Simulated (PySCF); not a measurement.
How methods differ on the ionisation energy of Pu⁶⁷⁺

Pu⁶⁷⁺ [Ar] 3d9 (2D) → Pu⁶⁸⁺ [Ar] 3d8 (3F), as a difference of total energies. All numbers are calculated (PySCF 2.14, the non-relativistic Hamiltonian (point nucleus), in an uncontracted even-tempered set (16 s from 20 bohr⁻², ratio 2.5; 10 p from 26 bohr⁻², ratio 2.5; 7 d from 26 bohr⁻², ratio 2.5; 4 f from 110 bohr⁻², ratio 2.7; 3 g from 160 bohr⁻², ratio 2.7)). Correlated levels: outer shells: [Ne] frozen; virtual orbitals above 40 to 60 times the deepest correlated orbital energy dropped. The calculations carry no spin-orbit coupling.

```json
{"method": "UHF", "ionisation energy (eV)": "8018.6"}
{"method": "LDA", "ionisation energy (eV)": "8017.3"}
{"method": "PBE", "ionisation energy (eV)": "8015.9"}
{"method": "PBE0", "ionisation energy (eV)": "8017.2"}
{"method": "r2SCAN", "ionisation energy (eV)": "8015.7"}
{"method": "r2SCANh", "ionisation energy (eV)": "8016.2"}
{"method": "PW91", "ionisation energy (eV)": "8016.6"}
{"method": "MP2 (outer shells)", "ionisation energy (eV)": "8020.3"}
{"method": "SCS-MP2 (outer shells)", "ionisation energy (eV)": "8020.0"}
```

Spin-orbit coupling is strong in these open shells (close to jj coupling). The scalar numbers leave it out and a first-order estimate fails, so it can dominate the gap to the real levels.

All relativistic terms are absent from these numbers, so their closeness to the reference says little about the methods.

For comparison: 7990 ± 40 eV (theoretical estimate listed by NIST; NIST Atomic Spectra Database, ionization energies).
